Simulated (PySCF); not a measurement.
Someone meant to run PySCF with LC-WPBE/6-31G, TDA on C₃H₇O, doublet, at a GFN2-xTB geometry.

Input for PySCF:
```python
from pyscf import gto, scf, dft, tdscf

mol = gto.M(
    atom='''
C    -1.89175364   -0.25111454    0.13756691
C    -0.54278286    0.34096135    0.24425615
C     0.62959576   -0.25723789   -0.42940621
O     1.86502341    0.25776753    0.01402311
H    -1.83900971   -1.27983539   -0.21291529
H    -2.40551218   -0.22914725    1.10108824
H    -2.52179415    0.31157393   -0.56172271
H    -0.42720184    1.30971653    0.69991950
H     0.60850591   -1.35748450   -0.31611433
H     0.61978448   -0.05607560   -1.51443981
H     1.87468477    0.24345857    0.97749831
''',
    basis='6-31g',
    spin=1,
    verbose=4,
)

mf = dft.UKS(mol)
mf.xc = 'lc_wpbe'
mf.kernel()
td = mf.TDA()
td.nstates = 5
td.max_cycle = 1
td.kernel()
td.analyze()
```

It wrote (shortened):

```
[6.26157979 7.56627863 7.96808988 8.40557175 8.56501296]

** Excitation energies and oscillator strengths **
Excited State   1:      6.26158 eV    198.01 nm  f=0.0126
      15b ->   17b      0.14938
      16b ->   17b     -0.98815
Excited State   2:      7.56628 eV    163.86 nm  f=0.0098
      15b ->   17b      0.98862
      16b ->   17b      0.14888
Excited State   3:      7.96809 eV    155.60 nm  f=0.0182
      17a ->   18a      0.80941
      17a ->   19a      0.15805
      17a ->   20a     -0.56445
Excited State   4:      8.40557 eV    147.50 nm  f=0.0155
      17a ->   18a      0.27069
      17a ->   19a     -0.95500
      17a ->   20a      0.12059
Excited State   5:      8.56501 eV    144.76 nm  f=0.0324
      17a ->   18a      0.51983
      17a ->   19a      0.25048
      17a ->   20a      0.81656

** Transition electric dipole moments (AU) **
state          X           Y           Z        Dip. S.      Osc.
  1         0.2142     -0.1733     -0.0767      0.0818      0.0126
  2        -0.0769      0.1505      0.1554      0.0527      0.0098
  3         0.2447      0.0953      0.1556      0.0931      0.0182
  4         0.1008      0.2054     -0.1507      0.0750      0.0155
  5         0.3168     -0.1851      0.1408      0.1544      0.0324

** Transition velocity dipole moments (imaginary part, AU) **
state          X           Y           Z        Dip. S.      Osc.
  1         0.0350     -0.0353     -0.0085      0.0025      0.0074
  2        -0.0084      0.0369      0.0213      0.0019      0.0045
  3         0.0492      0.0238      0.0345      0.0042      0.0095
  4         0.0231      0.0569     -0.0534      0.0066      0.0143
  5         0.0829     -0.0595      0.0428      0.0123      0.0260

** Transition magnetic dipole moments (imaginary part, AU) **
state          X           Y           Z
  1         0.1099      0.1798      0.0836
  2         0.1090      0.1155      0.1112
  3        -0.1642     -0.2743     -0.0683
  4        -0.3937      0.2576      0.1120
  5         0.0646      0.1325      0.0340
```

Q: Why isn't this the intended calculation, and what should change?

A: td.max_cycle is too small. The run doesn't converge: `TD-SCF states [0, 1, 2, 3, 4] not converged.`. Mend: leave the default.
```diff
 td.nstates = 5
-td.max_cycle = 1
 td.kernel()
```
In the mended run all five states converge, the lowest at 5.90 eV instead of 6.26 eV. The ground-state SCF energy, -193.50690 Eh, is the same in both runs.
